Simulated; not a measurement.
`C[SiH2][S][Ti]([Cl])([Cl])[Cl]` → `C[S][Ti]([Cl])([Cl])[Cl]` + `[SiH2]` at 600 K and 1 bar (silylene formation by 1,1-elimination).

Program: an electronic-structure code. Geometries: PBE0-D4/def2-TZVP. ΔE: electronic, gas phase. CCSD(T)/CBS is the MP2 limit (def2-TZVPP, def2-QZVPP) plus CCSD(T) − MP2 in def2-TZVPP, frozen cores. This one scheme is used for every species. For Ti outer-core shells are correlated without core-valence functions, which leaves a few kJ/mol of doubt a bond. Scalar relativity is left out up to krypton. One conformer a species, not always the lowest.

```tsv
species	CCSD(T)/CBS energy (Eh)	H − E (kJ/mol)	S (J/(mol·K))
`C[SiH2][S][Ti]([Cl])([Cl])[Cl]`	-2956.45554	251.8	602.4
`C[S][Ti]([Cl])([Cl])[Cl]`	-2666.12638	185.9	535.6
`[SiH2]`	-290.19011	52.1	233.9
```

H − E and S are ideal-gas, rigid-rotor, harmonic terms from PBE0-D4/def2-TZVP, for one conformer and one mirror image of each species. 1 Eh = 2625.50 kJ/mol, R = 8.31446 J/(mol·K).

Question: By hand: ΔE, ΔH, ΔS and ΔG.

Answer: ΔE = (-2666.12638) + (-290.19011) − (-2956.45554) = 0.13905 Eh = 365.1 kJ/mol. Δ(H − E) = 185.9 + 52.1 − 251.8 = -13.8, so ΔH = 351.3 kJ/mol. ΔS = 535.6 + 233.9 − 602.4 = 167.1 J/(mol·K). ΔG = 351.3 − 600 × (167.1)/1000 = 251.0 kJ/mol.

Question: By hand: the equilibrium constant, and the temperature at which ΔG would vanish if ΔH and ΔS stayed fixed.

Answer: log₁₀ K = −ΔG/(RT ln 10) = -21.9. ΔG = 0 at ΔH/ΔS = 2102 K.

The number of gas molecules changes by +1, which sets the sign of ΔS. A doubt of 5 kJ/mol in ΔE shifts log₁₀ K by 0.4 here. Other conformers and mirror images would add mixing entropy, several J/(mol·K) or more a flexible species. Modes under 60 cm⁻¹, often nearly free rotors, make the harmonic entropy too high. These are equilibria of isolated gas molecules and say nothing of rates. Largest T1 diagnostic: 0.026 (customary marks: 0.02 for closed shells, 0.045 for open ones).

Wall-clock times of runs on species here (3 to 12 atoms): CCSD(T)/def2-QZVPP single point, 2.1 s on 2 threads; PBE0-D4/def2-TZVP vibrational analysis (3 runs), 0.9 s to 3.6 min each on 2 to 8 threads, plus one NVIDIA H100 GPU for one of the runs. The processor was Arm Neoverse V2 (where recorded). Some hosts and some GPUs were shared, so the times are rough. The program was a development build.
